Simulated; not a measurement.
Reactions of `[CH3][GaH][SiH3]`.

Calculated with an electronic-structure code (gas phase, PBE0-D4/def2-TZVP geometries, no zero-point term in ΔE). CBS: MP2 limit from def2 TZ/QZ plus the TZ coupled-cluster correction, frozen cores. Functionals use def2-TZVPP. Elements past krypton have def2 core potentials. For Ga, Ge, In, Te outer-core shells are correlated without core-valence functions, which leaves a few kJ/mol of doubt a bond. Scalar relativity is left out up to krypton. One conformer a species, not always the lowest.

| reaction | CCSD(T)/CBS(def2) (kJ/mol) |
| --- | --- |
| `[CH3][GaH][SiH3]` + `CC[TeH]` → `CC[Te]C` + `[SiH3][GaH2]` | ? |
| `[CH3][GaH][SiH3]` + `[OH][GeH2][OH]` → `[OH][GeH2][O][SiH3]` + `[CH3][GaH2]` | -85 |
| `[CH3][GaH][SiH3]` + `OCS[SiH3]` → `[SiH3]OCS[SiH3]` + `[CH3][GaH2]` | -63 |
| `[CH3][GaH][SiH3]` + `[NH2][InH][OH]` → `[OH][InH][NH][SiH3]` + `[CH3][GaH2]` | -42 |

Problem. Fill in the missing values. (An estimate is asked.)

Solution. The program gave: `[CH3][GaH][SiH3]` + `CC[TeH]` → `CC[Te]C` + `[SiH3][GaH2]`: +26.1 kJ/mol.

Largest T1 diagnostic: 0.016, for `[NH2][InH][OH]`.

Wall times of runs on species here (7 to 13 atoms): PBE0-D4/def2-TZVPP single point (11 runs), 0.8 to 4.9 s each; PBE0-D4/def2-TZVP vibrational analysis (10 runs), 27 s to 3 min each. They ran on 2 to 4 threads of various AMD EPYC, Arm Neoverse and Intel Xeon processors (where recorded). Some hosts were shared, and the program was a development build.
